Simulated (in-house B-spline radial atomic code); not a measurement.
Checks on a self-consistent run for Cm⁷⁺, [Rn] 5f3. Method: Dirac-Hartree-Fock, average of configuration, Fermi nucleus of rms radius 5.81532 fm. Calculated with an all-electron radial atomic-structure program (B-spline basis).

```
orbital       q       ε (Eh)     <1/r>         <r²>  small-component weight
  1s1/2       2  -4751.90672   132.363  0.000231815                 0.14068
  2s1/2       2   -912.55878   33.8021     0.003388                0.033462
  2p1/2       2   -880.46597   33.7447   0.00231605                0.033619
  2p3/2       4   -706.13055   23.9319   0.00347322                0.027923
  3s1/2       2   -239.74710   12.2487    0.0219177                0.011576
  3p1/2       2   -225.13158   12.1485    0.0196332                0.011531
  3p3/2       4   -184.12420   9.55775    0.0256668               0.0098717
  3d3/2       4   -161.34107   9.44017    0.0192088               0.0097257
  3d5/2       6   -153.28885   8.94011    0.0208029                0.009318
  4s1/2       2    -67.26082    5.2448     0.100623               0.0042501
  4p1/2       2    -60.53847   5.13442    0.0999266               0.0041508
  4p3/2       4    -49.47855   4.27248     0.125465               0.0035552
  4d3/2       4    -38.81707   4.08936     0.123593               0.0033283
  4d5/2       6    -36.80067   3.91429     0.131605               0.0031779
  4f5/2       6    -22.74131   3.65032     0.122423               0.0028128
  4f7/2       8    -22.20425   3.58483     0.126228               0.0027507
  5s1/2       2    -18.77486   2.34012     0.422474               0.0013952
  5p1/2       2    -15.97213   2.23283     0.453661               0.0013035
  5p3/2       4    -13.20238   1.92051     0.563523               0.0010994
  5d3/2       4     -8.92972   1.71012      0.68576               0.0009042
  5d5/2       6     -8.49776   1.64448     0.729903              0.00085531
  5f5/2  1.2857     -4.01049   1.25661      1.21376              0.00052969
  5f7/2  1.7143     -3.94781   1.23476      1.25192              0.00051462
  6s1/2       2     -5.74666    1.0515      1.81825              0.00039603
  6p1/2       2     -4.72050  0.974686      2.09014              0.00035089
  6p3/2       4     -4.09429  0.851391      2.59198              0.00028682
```

Electron-electron repulsion V_ee = 10766.6683 hartree.

Q: What total energy follows from the eigenvalues?

A: The eigenvalues count the repulsion twice, so E = Σqε - V_ee = -20547.648 - 10766.668 = -31314.316 hartree; the run printed -31314.316.

Q: Does the Dirac virial theorem hold?

A: For a point nucleus E = -2c²Σq·w, with w the small-component weight. Here Σq·w = 0.83276 and c = 137.0360, so the ratio E/(-2c²Σq·w) is 1.001205; the finite nucleus accounts for the departure from 1.

Q: What diamagnetic shielding (Lamb formula) and susceptibility (Langevin formula) do the radii give?

A: σ = (α²/3)Σq<1/r> = 846.971/(3·137.036²) = 15034 ppm, and χ = -0.79199×10⁻⁶·Σq<r²> = -29.59×10⁻⁶ cm³/mol with Σq<r²> = 37.365 bohr². Both are non-relativistic formulas without the paramagnetism of open shells; for so heavy an element the full relativistic shielding is larger by tens of per cent and can be twice as large.

The run behind this needed 1.7 s of wall time on one thread (processor not recorded).
